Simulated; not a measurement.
Input:

Input:
```yaml
crystal:
  periodic: [false, false, false]
  atoms:
    - {symbol: Ge, position_ang: [-0.00240866, -0.00173413, 1.02787132]}
    - {symbol: Br, position_ang: [1.02520451, -1.51961699, -0.47004929]}
    - {symbol: Br, position_ang: [-1.02300231, 1.52120248, -0.46971877]}
basis:
  gaussian:
    orbitals: def2-TZVPD
hamiltonian:
  xc: {name: CAM-B3LYP}
total_charge: 1
magnetization: {spin_polarized: true, initial_magnetization: 1}
```

### Question
Predict the final energy.

### Answer
-7225.40866 Eh (CAM-B3LYP/def2-TZVPD). The basis has 168 functions.

This state (charge 1, doublet) is run at the relaxed geometry of the species with charge 0 and multiplicity 1.
